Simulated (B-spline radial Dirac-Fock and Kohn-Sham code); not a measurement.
## Lr³⁺: scattering cross sections and density moments

System: Lr³⁺ in the configuration [Rn] 5f14.

Input of the calculation (task.json; shells as n, l, electrons):

```json
{"items": [{
  "Z": 103,
  "q": 3,
  "cfg": [[1, 0, 2], [2, 0, 2], [2, 1, 6], [3, 0, 2], [3, 1, 6], [3, 2, 10], [4, 0, 2], [4, 1, 6], [4, 2, 10], [4, 3, 14], [5, 0, 2], [5, 1, 6], [5, 2, 10], [5, 3, 14], [6, 0, 2], [6, 1, 6]],
  "A": 266,
  "rrms": 5.9465,
  "do": ["scatter"],
  "s": [0.0, 0.05, 0.1, 0.15, 0.2, 0.25, 0.3, 0.35, 0.4, 0.45, 0.5, 0.6, 0.7, 0.8, 0.9, 1.0, 1.1, 1.2, 1.4, 1.6, 1.8, 2.0, 2.5, 3.0, 3.5, 4.0, 5.0, 6.0],
  "pz": [0, 0.1, 0.13, 0.18, 0.24, 0.33, 0.44, 0.59, 0.79, 1.1, 1.4, 1.9, 2.6, 3.4, 4.6, 6.2, 8.3, 11.0, 15.0, 20.0, 27.0],
  "hv_scatter": [1000, 5000, 17479.3, 20000, 50000, 100000, 500000, 1000000]
}]}
```

Run with: `python xray_run.py task.json out`

Method: Dirac-Fock orbitals of the configuration average with a finite nucleus. Computed with a B-spline atomic structure program.

| Property | Result |
| --- | --- |
| Sum of ⟨r⟩ | 48.57 bohr |
| Sum of ⟨r²⟩ | 46.13 bohr² |
| Sum of ⟨1/r⟩ | 975.62 per bohr |
| Langevin diamagnetic susceptibility | -36.5 × 10⁻⁶ cm³/mol |
| Lamb shielding (α²/3)Σ⟨1/r⟩ | 17320 ppm |

Coherent scattering is the Thomson cross section weighted by f₀², without anomalous dispersion; incoherent scattering is Klein-Nishina weighted by S. The Lamb formula is the non-relativistic shielding expression. Electron correlation is left out.

```tsv
hν (keV)	coherent (b)	incoherent (b)	incoherent per electron (b)
1	6510	0.7636	0.00764
5	4552	8.476	0.0848
17.4793	1630	24.26	0.243
20	1400	26.28	0.263
50	406.6	37.27	0.373
100	135.4	39.93	0.399
500	7.852	27.93	0.279
1000	2.112	20.81	0.208
```

Incoherent scattering overtakes coherent scattering between 100 and 500 keV.
